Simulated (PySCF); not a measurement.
**$^{29}$Si chemical shifts**

[PySCF 2.14.0 with density-fitted response routines: NMR shieldings at PBE0/pcSseg-1/GIAO; GFN2-xTB geometry; one conformer; fast rotation and ring inversion assumed for equivalent nuclei; no solvent model; non-relativistic Hamiltonian]

Shieldings were converted by a linear fit to measured shifts: $^{29}$Si (scatter 8.9 ppm rms, 25.8 ppm with the 6 outliers that the fit left out vs TMS, solution or neat liquid). A few per cent of atoms miss by over 2 rms, more outside the fitted compound classes.

(1) Give the $^{29}$Si shifts of `CC#C[C@]1(F)[SiH2][Si@@H](F)[SiH2]1`, `C=N[SiH2]N([SiH3])[SiH](N)N`, `CO[C@@H](C(C)=O)[Si@H](F)OC`, `P[SiH2]/N=C/c1ccncc1`, `O=CNC1=C[SiH2][C@H]2C[C@@H]1C2`.

(2) Match the shifts 20.2, -16.6, -37.9, -64.4 ppm to `C#C[Si@@H](F)SC`, `C=C(C)[SiH2]O/C(C#N)=C/C`, `O=C1CS[C@@H]([SiH3])C1`, `F[Si@H]1C=CSC1`.

Results:

(1) 
| compound | environment | δ (ppm) |
| --- | --- | --- |
| [CH3:1][C:2]#[C:3][C@:4]1([F:5])[SiH2:6][Si@@H:7]([F:8])[SiH2:9]1 | Si7: silicon bonded to F, 2 Si, H, in a 4-membered ring | 37.7 |
| [CH3:1][C:2]#[C:3][C@:4]1([F:5])[SiH2:6][Si@@H:7]([F:8])[SiH2:9]1 | Si6/9: silicon bonded to C, Si, 2 H, in a 4-membered ring (×2) | -31.8 |
| [CH2:1]=[N:2][SiH2:3][N:4]([SiH3:5])[SiH:6]([NH2:7])[NH2:8] | Si6: silicon bonded to 3 N, H | -30.3 |
| [CH2:1]=[N:2][SiH2:3][N:4]([SiH3:5])[SiH:6]([NH2:7])[NH2:8] | Si3: silicon bonded to 2 N, 2 H | -33.0 |
| [CH2:1]=[N:2][SiH2:3][N:4]([SiH3:5])[SiH:6]([NH2:7])[NH2:8] | Si5: silicon bonded to N, 3 H | -53.4 |
| CO[C@@H](C(C)=O)[Si@H](F)OC | silicon bonded to C, F, O, H | -21.8 |
| P[SiH2]/N=C/c1ccncc1 | silicon bonded to N, P, 2 H | -42.6 |
| O=CNC1=C[SiH2][C@H]2C[C@@H]1C2 | silicon bonded to 2 C, 2 H, in a 6-membered ring | -44.7 |

(2) 20.2: F[Si@H]1C=CSC1 (silicon bonded to 2 C, F, H, in a 5-membered ring); -16.6: C#C[Si@@H](F)SC (silicon bonded to C, F, S, H); -37.9: C=C(C)[SiH2]O/C(C#N)=C/C (silicon bonded to C, O, 2 H); -64.4: O=C1CS[C@@H]([SiH3])C1 (silicon bonded to C, 3 H).

Cost: 9 timed runs behind this (PBE0/pcSseg-1 NMR shielding; inputs of 11 to 21 atoms) took 29 s to 2.4 min of wall time each (median 55 s), on one thread of various Arm Neoverse and Intel Xeon processors. The hosts were shared, so the times are rough.
